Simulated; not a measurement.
Fr5+, 82 electrons, occupied as [Hg] 6p2 (the NIST ground configuration).

Method: Dirac Kohn-Sham, PBEsol, spin-unpolarised, spherical densities, finite nucleus; open shells are shared between the two j in proportion to 2j + 1; Fermi nuclear charge, rms radius 5.6951 fm; computed with a radial shooting solver on a logarithmic mesh with Libxc functionals.

Energy parts (eV):
| part | energy |
|---|---|
| total | -661413.70 |
| kinetic | 787324.93 |
| electron-nucleus | -1683520.58 |
| Hartree | 246341.77 |
| exchange-correlation | -11559.82 |

Orbitals (lengths in bohr, moments of r in powers of bohr; r(max) is where P^2 peaks):
orbital      occ.  eigenvalue (eV)   <1/r>    r(max)
1s1/2           2        -101122.8   111.2  0.008957
2s1/2           2        -18527.56   27.81   0.05279
2p1/2           2        -17848.15   27.78   0.03816
2p3/2           4        -14940.87   21.36   0.04647
3s1/2           2        -4610.368   10.17    0.1487
3p1/2           2        -4299.092   10.09    0.1380
3p3/2           4        -3639.482   8.396    0.1546
3d3/2           4        -3131.296   8.300    0.1195
3d5/2           6        -2993.773   7.940    0.1239
4s1/2           2        -1155.963   4.345    0.3323
4p1/2           2        -1017.746   4.237    0.3288
4p3/2           4        -850.7565   3.654    0.3618
4d3/2           4        -626.3694   3.467    0.3509
4d5/2           6        -595.2852   3.341    0.3607
4f5/2           6        -301.8425   3.044    0.3119
4f7/2           8        -294.2159   2.997    0.3163
5s1/2           2        -274.5145   1.877    0.7047
5p1/2           2        -223.5754   1.763    0.7306
5p3/2           4        -187.5595   1.550    0.8037
5d3/2           4        -113.5941   1.313    0.8913
5d5/2           6        -108.5148   1.268    0.9170
6s1/2           2         -77.7120  0.7962     1.537
6p1/2    0.666667         -63.1635  0.7144     1.683
6p3/2     1.33333         -56.6388  0.6443     1.851

The highest occupied level is 6p3/2 at -56.639 eV. The density falls to 0.001 e/bohr^3 at r = 3.37 bohr. Summed over all electrons, <r^2> = 38.60 bohr^2, which gives a Langevin (diamagnetic) susceptibility term of -30.6 x 10^-6 cm^3/mol. The electron density at the nucleus is 4.081e+06 e/bohr^3. For comparison, the ionisation energy in NIST's Atomic Spectra Database is 67 eV (theoretical). In exact Kohn-Sham theory the highest level is minus the ionisation energy, but local and semilocal functionals leave it too shallow, through self-interaction and a potential that decays too fast; potentials with the right tail come closer.

Beside tabulated values, note that spin-unpolarised runs miss the spin-polarisation part of the exchange energy of open shells.

Cost: the run behind this took 0.15 s of wall time on one thread (processor not recorded).
